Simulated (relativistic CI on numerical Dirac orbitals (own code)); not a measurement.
## Bk XXXVII: computed level list

Computed by Dirac-Coulomb-Breit CI, KLI orbitals optimised for each configuration, model QED, unscaled Slater integrals (own radial code, finite nucleus).

Configurations in the expansion (outside the closed core [Kr]): 4d10 4f14 5s, 4d10 4f14 5p, 4d10 4f14 5d, 4d10 4f13 5s2, 4d10 4f14 5f, 4d10 4f12 5s 5p2, 4d10 4f13 5s 5p, 4d10 4f14 5g, 4d10 4f13 5p2, 4d10 4f12 5s2 5p, 4d10 4f12 5s 5d2, 4d10 4f13 5p 5d, 4d10 4f13 5s 5d, 4d10 4f14 6s, 4d10 4f12 5s2 5d, 4d9 4f14 5s2. Levels of other configurations are missing.

The lowest level is 4d10 4f14 5s 2S_1/2, with 100 % of that term; Hund's rules for 4d10 4f14 5s give 2S with J = 1/2, in agreement.

| No. | Configuration | Term | J | E (10³ cm⁻¹) | % | Next component (%) | jj configuration (%) |
| --- | --- | --- | --- | --- | --- | --- | --- |
| 1 | 4d10 4f14 5s | 2S | 1/2 | 0.0 | 100 |  | 5s (100) |
| 2 | 4d10 4f14 5p | 2P° | 1/2 | 640.1 | 100 |  | 5p1/2 (100) |
| 3 | 4d10 4f14 5p | 2P° | 3/2 | 1488.4 | 100 |  | 5p3/2 (100) |
| 4 | 4d10 4f13 5s2 | 2F° | 7/2 | 1723.9 | 99 |  | 4f7/2^7 (99) |
| 5 | 4d10 4f13 5s2 | 2F° | 5/2 | 1852.2 | 99 |  | 4f5/2^5 4f7/2^8 (99) |
| 6 | 4d10 4f13 5s 5p | 4D | 7/2 | 2288.3 | 33 | 26 4F | 4f7/2^7 5s 5p1/2 (100) |
| 7 | 4d10 4f13 5s 5p | 2G | 7/2 | 2333.9 | 34 | 27 4D | 4f7/2^7 5s 5p1/2 (99) |
| 8 | 4d10 4f13 5s 5p | 2G | 9/2 | 2335.1 | 39 | 35 4G | 4f7/2^7 5s 5p1/2 (99) |
| 9 | 4d10 4f13 5s 5p | 2D | 5/2 | 2338.2 | 36 | 25 2F | 4f7/2^7 5s 5p1/2 (99) |
| 10 | 4d10 4f13 5s 5p | 4G | 5/2 | 2418.4 | 57 | 16 2F | 4f5/2^5 4f7/2^8 5s 5p1/2 (100) |
| 11 | 4d10 4f14 5d | 2D | 3/2 | 2463.4 | 40 | 28 4d10 4f13 5s 5p 4F | 4f5/2^5 4f7/2^8 5s 5p1/2 (60) |
| 12 | 4d10 4f13 5s 5p | 2G | 7/2 | 2465.3 | 42 | 31 4G | 4f5/2^5 4f7/2^8 5s 5p1/2 (99) |
| 13 | 4d10 4f13 5s 5p | 2D | 5/2 | 2466.4 | 31 | 24 2F | 4f5/2^5 4f7/2^8 5s 5p1/2 (99) |
| 14 | 4d10 4f14 5d | 2D | 3/2 | 2482.9 | 60 | 19 4d10 4f13 5s 5p 4F | 5d3/2 (60) |
| 15 | 4d10 4f14 5d | 2D | 5/2 | 2631.9 | 100 |  | 5d5/2 (100) |
| 16 | 4d10 4f13 5p2 | 2F° | 7/2 | 3015.1 | 36 | 19 4F° | 4f7/2^7 5p1/2^2 (99) |
| 17 | 4d10 4f13 5s 5p | 4G | 11/2 | 3140.4 | 100 |  | 4f7/2^7 5s 5p3/2 (100) |
| 18 | 4d10 4f13 5p2 | 2F° | 5/2 | 3147.9 | 41 | 30 4G° | 4f5/2^5 4f7/2^8 5p1/2^2 (99) |
| 19 | 4d10 4f13 5s 5p | 2D | 3/2 | 3153.2 | 71 | 26 4D | 4f7/2^7 5s 5p3/2 (99) |
| 20 | 4d10 4f13 5s 5p | 4D | 5/2 | 3158.0 | 39 | 30 2F | 4f7/2^7 5s 5p3/2 (99) |
| 21 | 4d10 4f13 5s 5p | 2F | 7/2 | 3165.4 | 34 | 30 4F | 4f7/2^7 5s 5p3/2 (100) |
| 22 | 4d10 4f13 5s 5p | 4F | 9/2 | 3166.5 | 57 | 26 2G | 4f7/2^7 5s 5p3/2 (100) |
| 23 | 4d10 4f13 5s 5p | 2D | 5/2 | 3242.0 | 69 | 20 2F | 4f7/2^7 5s 5p3/2 (98) |
| 24 | 4d10 4f13 5s 5p | 2G | 9/2 | 3246.5 | 70 | 18 4G | 4f7/2^7 5s 5p3/2 (96) |
| 25 | 4d10 4f13 5s 5p | 4D | 1/2 | 3257.3 | 100 |  | 4f5/2^5 4f7/2^8 5s 5p3/2 (100) |
| 26 | 4d10 4f13 5s 5p | 2F | 7/2 | 3265.2 | 70 | 15 2G | 4f7/2^7 5s 5p3/2 (99) |
| 27 | 4d10 4f13 5s 5p | 4D | 3/2 | 3273.4 | 59 | 26 4F | 4f5/2^5 4f7/2^8 5s 5p3/2 (99) |
| 28 | 4d10 4f13 5s 5p | 2G | 9/2 | 3281.9 | 64 | 30 4G | 4f5/2^5 4f7/2^8 5s 5p3/2 (97) |
| 29 | 4d10 4f13 5s 5p | 4F | 5/2 | 3291.7 | 50 | 18 4D | 4f5/2^5 4f7/2^8 5s 5p3/2 (98) |
| 30 | 4d10 4f13 5s 5p | 4F | 7/2 | 3295.2 | 31 | 27 4G | 4f5/2^5 4f7/2^8 5s 5p3/2 (100) |

Energies count from the lowest computed level; ° marks odd parity. Filled j subshells are mostly left out of the jj labels.

The mean weight of the leading LS term, summed over parents, in these 30 levels is 62 %, and that of the leading jj configuration (from the same eigenvectors) 97 %, so jj coupling describes them better and the LS labels are nominal.

At this charge energies of transitions that change n are usually good to better than 1 %, and those within a shell (Δn = 0) to a few per cent.

LS names give the leading component of a level, which can be under half, so a name can repeat, a term be missing and a line seem to break the LS rules.

Time and hardware: the calculation behind this took 1.9 s of wall time on one thread (processor not recorded).
